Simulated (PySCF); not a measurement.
Si(OH)3(SiMe3), SMILES C[Si](C)(C)[Si](O)(O)O (GFN2-xTB optimised geometry):

```
20

C      1.581     0.450     0.000
Si    -0.336     0.450     0.000
C     -0.899     2.282     0.000
C     -0.899    -0.313     1.665
Si    -1.190    -0.707    -1.802
O     -0.953    -2.317    -1.667
O     -0.503    -0.247    -3.210
O     -2.799    -0.482    -1.970
H      1.977    -0.561     0.004
H      1.978     0.953    -0.877
H      1.977     0.959     0.874
H     -1.978     2.366     0.093
H     -0.458     2.832     0.826
H     -0.611     2.785    -0.918
H     -0.529     0.262     2.510
H     -0.535    -1.330     1.780
H     -1.982    -0.344     1.741
H     -1.570    -2.832    -1.158
H      0.326    -0.638    -3.466
H     -3.110     0.290    -2.432
```

Calculation: PBE0/def2-SVP in PySCF.

Problem. What are the frontier orbital energies and the dipole moment?

Solution. HOMO-2 -8.34 eV, HOMO-1 -8.33 eV, HOMO -7.13 eV, LUMO 0.99 eV, LUMO+1 0.99 eV; dipole moment 0.61 D.

On the same geometry PySCF with PBE/def2-SVP gives HOMO-2 -6.90 eV, HOMO-1 -6.90 eV, HOMO -5.78 eV, LUMO 0.18 eV, LUMO+1 0.18 eV; dipole moment 0.42 D.

Meta-Löwdin charges at PBE0/def2-SVP: C1 -0.54, Si2 0.58, C3 -0.54, C4 -0.54, Si5 1.21, O6 -0.72, O7 -0.72, O8 -0.72, H9 0.11, H10 0.11, H11 0.11, H12 0.11, H13 0.11, H14 0.11, H15 0.11, H16 0.11, H17 0.11, H18 0.34, H19 0.34, H20 0.34.
